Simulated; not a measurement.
The numbers below are computed, except where a source is named.
Task: The mean radii <r> (bohr) of the occupied orbitals of an atom or ion are listed with their occupations. Level of theory: Dirac Kohn-Sham, PBE, spin-unpolarised, spherical densities, point nucleus (a radial shooting solver on a logarithmic mesh with Libxc functionals).

orbital  occ.       <r>
1s1/2       2  0.009718
2s1/2       2   0.03995
2p1/2       2   0.03114
2p3/2       4   0.04461
3s1/2       2    0.1060
3p1/2       2   0.09836
3p3/2       4    0.1222
3d3/2       4    0.1042
3d5/2       6    0.1106
4s1/2       2    0.2265
4p1/2       2    0.2225
4p3/2       4    0.2649
4d3/2       4    0.2555
4d5/2       6    0.2664
4f5/2       6    0.2441
4f7/2       8    0.2491
5s1/2       2    0.4302
5p1/2       2    0.4346
5p3/2       4    0.4984
5d3/2       3    0.5076

Name the element and its charge. Open shells, if any, fill j = l - 1/2 first.

Result: Z = 112, copernicium, charge +41: Cn41+ in [Xe] 4f14 5d3. The 1s radius gives Z: for a bare nucleus <r> = (2 gamma + 1)/(2Z) with gamma = sqrt(1 - (Z/c)^2), 0.009609 bohr for Z = 112, and screening makes it slightly larger (0.009718 here). The occupations add up to 71, and the charge is Z minus that.

The run behind this took 0.16 s (wall time) on one thread (processor not recorded).
